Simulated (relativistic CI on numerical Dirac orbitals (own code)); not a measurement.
## Sensitivity of the levels of Cm LI to α and to the nuclear radius

These numbers are calculated, not measured: Dirac-Coulomb-Breit CI, separate exchange-only KLI orbitals for each configuration, derivatives by finite differences, unscaled Slater integrals, QED left out (own radial code, finite nucleus).

CI space (outside the closed core [Ar] 3d10): 4s2 4p6 4d10, 4s2 4p6 4d9 4f, 4s2 4p5 4d10 4f, 4s 4p6 4d10 4f, 4s2 4p6 4d9 5s, 4s2 4p6 4d9 5p. Double excitations out of closed p, d and f shells are left out; levels of such configurations are missing from the list, as are those of other unlisted configurations, and high levels can miss mixing partners.

With x = (α/α₀)² − 1 an excitation energy changes as ω = ω₀ + qx; K = 2q/ω₀ is the relative enhancement. Terms are leading LS components, so labels can repeat. The field-shift factor is F = δν/δ⟨r²⟩ for the transition from the lowest level.

Lowest level 4s2 4p6 4d10 1S_0.

```tsv
Level	ω₀ (cm⁻¹)	q (cm⁻¹)	K	F (GHz/fm²)
4s2 4p6 4d9 4f 3P°_0	2403488	17420	0.0145	123
4s2 4p6 4d9 4f 3P°_1	2443551	26890	0.022	125
4s2 4p6 4d9 4f 3H°_5	2486774	13390	0.0108	125
4s2 4p6 4d9 4f 3D°_2	2497004	20560	0.0165	125
4s2 4p6 4d9 4f 3F°_3	2529747	18160	0.0144	125
4s2 4p6 4d9 4f 3G°_4	2537030	15710	0.0124	126
4s2 4p6 4d9 4f 3H°_6	2623376	163300	0.124	144
4s2 4p6 4d9 4f 1D°_2	2636089	166600	0.126	144
4s2 4p6 4d9 4f 3F°_4	2683902	166100	0.124	144
4s2 4p6 4d9 4f 3G°_5	2704667	165100	0.122	146
4s2 4p6 4d9 4f 3D°_3	2713428	165500	0.122	146
4s2 4p6 4d9 4f 3D°_1	2795004	269200	0.193	154
4s2 4p6 4d9 4f 3H°_4	3018883	570600	0.378	180
```

At this charge energies of transitions that change n are usually good to better than 1 %, and those within a shell (Δn = 0) to a few per cent.
